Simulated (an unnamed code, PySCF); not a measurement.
B3LYP/LANL2DZ with its ECPs against CAM-B3LYP for OsO2. Each level is taken at its own relaxed geometries (PySCF for B3LYP/LANL2DZ with its ECPs; the unnamed code for the rest; where no basis is named, def2-TZVP with def2 ECPs; DFT functionals carry a dispersion term only where D3 is named; B3LYP without a tag has the VWN-RPA local term).

The structure compared is the lowest at CAM-B3LYP among those that both levels reach and that pass the checks made (modes over 15 cm⁻¹, clear bonding, no singlet with degenerate open orbitals and, where defined, T1 under 0.022 for singlets or 0.03 for open shells and <S²> within 0.1 of the pure value). Its geometry at CAM-B3LYP:

```xyz
3

Os     0.0007     0.0030    -0.4360
O      1.5517    -0.0172     0.2203
O     -1.5524     0.0141     0.2157
```
Charge 0, spin multiplicity 3.

```tsv
quantity	B3LYP/LANL2DZ with its ECPs	r2SCANh	CAM-B3LYP	B3LYP/LANL2DZ with its ECPs − CAM-B3LYP
mean O–Os bond of the triplet (Å)	1.726	1.687	1.684	+0.042
highest mode of the triplet (cm⁻¹)	1001	1056	1073	-71
harmonic zero-point energy of the triplet (kcal/mol)	3.14	3.29	3.29	-0.15
```

Open shells are unrestricted. Only some starts were tried; other isomers or loose complexes may lie lower. Multiplicity 1 is left out (<S²> = 0.970 at CAM-B3LYP). Multiplicity 5 is left out (unconverged or unlike at the two levels, or too high above the lowest end found). Multiplicity 7 is left out (unconverged or unlike at the two levels, or too high above the lowest end found). Modes are matched by rank, not by symmetry. The multiplicity alone is fixed; the levels may sit in different spatial states. 

CAM-B3LYP is itself an approximate functional, so these are differences between two approximations. Differences are taken before rounding.
Like structures have the same bonds, angles within 12° and torsions within 30°; open shells and d-metal species must also agree within 0.045 Å and 12 % in the top mode, and such a diatomic may not be both longer by over 0.015 Å and stiffer by over 3 % at one level, to screen out the grossest mismatches of electronic state.
Spin–orbit coupling is left out, which matters for heavy atoms.
Bonds are judged by distance (1.2 times the sum of covalent radii, 1.32 for bridging hydrogen, 1.5 where pieces are held stiffly; atoms across a flat four-ring of two O, N, S or halogen bridges, and doubly bridged s-block atoms, are not joined).
